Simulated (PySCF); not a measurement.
## Calculated properties of W(C2H4)(CO)5 (`[O+]#[C-]->[W]1(<-[C-]#[O+])(<-[C-]#[O+])(<-[C-]#[O+])(<-[C-]#[O+])<-[CH2]=[CH2]->1`)

W(C2H4)(CO)5, C7H4O5W (singlet state).
Structure used (PBE0-D3(BJ)/def2-SVP), in Å, numbered top down from 1:
```xyz
17
C7H4O5W angstrom
W      0.001    0.001   -0.526
C      0.001   -0.695    1.797
C     -0.014    0.690    1.799
H     -0.920   -1.259    1.966
H      0.933   -1.238    1.973
H      0.906    1.252    1.976
H     -0.946    1.235    1.971
C     -0.009    0.004   -2.545
O     -0.020    0.004   -3.692
C      2.061    0.008   -0.485
O      3.206    0.011   -0.463
C     -2.060   -0.008   -0.484
O     -3.205   -0.012   -0.461
C     -0.001    2.064   -0.643
O      0.001    3.204   -0.731
C      0.014   -2.061   -0.650
O      0.024   -3.200   -0.741
```

PBE0-D3(BJ)/def2-SVP geometry optimisation, gas phase, def2 core potentials past Kr (PySCF):

| Property | Result |
| --- | --- |
| Point group | C2v |
| Rotational constants A, B, C | 0.632, 0.621, 0.573 GHz |

From CAM-B3LYP/def2-SVPD ground state and vertical TDDFT (core frozen in the response) (PySCF):

| Quantity | Value |
| --- | --- |
| Dipole moment | 2.79 D |
| HOMO energy | -7.67 eV |
| LUMO energy | -0.79 eV |
| HOMO–LUMO gap | 6.88 eV |
| Lowest singlet excitation | 3.30 eV (375 nm, f = 0.000) |
| Strongest line among the 10 lowest singlet transitions | S9 at 4.17 eV (297 nm, f = 0.034) |
| Lowest triplet excitation (Tamm–Dancoff) | 3.11 eV |
| Static isotropic polarisability | 154.0 au |

**KT2/pcSseg-1 (def2-TZVP on W) ground state and GIAO shieldings (PySCF)**

| Property | Result |
| --- | --- |
| 13C chemical shifts (computed TMS as zero) by class | 198.3 (C8), 192.9 (C10/C12/C14/C16), 62.3 (C2/C3) ppm |
| 1H chemical shifts (computed TMS as zero) by class | 3.60 (H4/H5/H6/H7) ppm |

Monoisotopic mass (most abundant isotopes): 351.9568 u.

The largest Löwdin shares of the HOMO are 0.50 on W1, 0.10 on C8, 0.09 on O9 and 0.07 on C10. With B = h/(8π²I), that is 505.379 GHz u Å² over I, the principal moments of inertia are 799.3, 813.2 and 882.1 u Å² (most abundant isotopes); the inertial defect Ic − Ia − Ib is -730.4 u Å² (zero for a rigid planar frame, negative otherwise). No computed singlet falls in the visible range (750 to 380 nm, 1.65 to 3.26 eV); S1 lies 0.04 eV above its blue end. The rotational constants make it an asymmetric top with κ = (2B − A − C)/(A − C) = 0.6, nearer the oblate limit (+1).

Atoms past krypton carry effective core potentials; spin–orbit coupling is left out. Atoms bound to W lack the heavy atom's spin–orbit term in their shielding, so their NMR values are less reliable. NMR classes are plain means over equivalent atoms (diastereotopic ones count apart unless rotation or inversion swaps them), as if these changed places fast; in this geometry the members of some classes differ.

Wall time of the runs with 17 atoms in the input: KT2/pcSseg-1 W:def2-TZVP NMR shielding, 1.7 min; TDDFT CAM-B3LYP/def2-SVPD, 5.2 min; PBE0-D3(BJ)/def2-SVP geometry optimisation, 7.7 min. They ran on one thread of Arm Neoverse V1. Each time covers all that its run computed. The hosts were shared, so the times are rough.
